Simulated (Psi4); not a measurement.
Psi4 was given this input:
```
memory 2 GB

molecule {
0 2
C    -0.01711389    0.13861103   -1.25945287
Si    0.00774095   -0.06609183    0.57241213
H    -0.92959358    0.22915764   -1.82227983
H     0.88009381    0.20740535   -1.84926448
H     0.03350168    1.24334789    1.24448153
H    -1.19792114   -0.77868484    1.00294438
H     1.20822931   -0.80760657    0.96706573
}

set {
  basis def2-sv(p)
  reference uks
}

energy('b2plyp')
print_variables()
```

Question: What is the computed number of basis functions (B2PLYP/def2-SV(P) run with Psi4)?

Answer: 42

Question: What is the computed total energy (B2PLYP/def2-SV(P))?

Answer: -330.2070 Eh

Question: Predict the SCF-reference <S^2> from B2PLYP/def2-SV(P).

Answer: 0.756

Question: Predict the nuclear repulsion energy from B2PLYP/def2-SV(P).

Answer: 56.2975 Eh

These values belong to the state on which the SCF converged, which isn't shown to be the lowest.
